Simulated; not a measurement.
Someone proposes this structure and relaxes it. [TiH(OH)4]−, start shape: square pyramidal, H at the apex, trans O/O, O/O.

```xyz
10

Ti    -0.0366     0.0366     0.2166
H     -0.0366     0.0366     2.1019
O      2.1454     0.0366    -0.2472
H      2.7292     0.0366     0.5275
O     -0.0366     2.2185    -0.2472
H     -0.0366     2.4367    -1.1923
O     -2.2185     0.0366    -0.2472
H     -2.4367     0.0366    -1.1923
O     -0.0366    -2.1454    -0.2472
H     -0.0366    -2.7292     0.5275
```
Charge -1, spin multiplicity 1.

Problem. Does this structure survive relaxation with B3LYP (VWN5)-D3(BJ)/def2-TZVPD, restricted as run, and what comes out?

Solution. After 21 energy evaluations the energy has fallen by 84.1 kcal/mol and the intended bonds are there, in a shape that is square pyramidal, H at the apex, trans O/O, O/O. The end point (Cs): first-order saddle, 114i cm⁻¹. The lowest imaginary mode moves mainly H4, H10. The symmetry of the start probably held the run here.
Followed downhill from there, the structure relaxes by a further 4.76 kcal/mol and now the bonds are those of the previous point, in a shape that is distorted trigonal bipyramidal, trans O/O (now against before: O–Ti 1.88/1.89/1.95 against 1.89/1.95 Å; H–Ti 1.78 against 1.72 Å; sorted bond angles differing by up to 38°; H–O–Ti–O torsions 0/4/88° against 5/9/76°). The end point (Cs): minimum.

Final geometry:
```xyz
10

Ti    -0.2171     0.0024    -0.1130
H     -0.4631    -0.0531     1.6451
O      1.6370     0.0239     0.4876
H      1.7298    -0.0019     1.4415
O      0.0073     1.6497    -1.0067
H      0.9350     1.8999    -0.9263
O     -2.1010    -0.0366    -0.1141
H     -2.5781    -0.0708     0.7164
O      0.0743    -1.5807    -1.0986
H      1.0118    -1.7961    -1.0318
```

Bonds are judged by distance (1.2 times the sum of covalent radii, 1.32 for bridging hydrogen, 1.5 where pieces are held stiffly; atoms across a flat four-ring of two O, N, S or halogen bridges, and doubly bridged s-block atoms, are not joined).
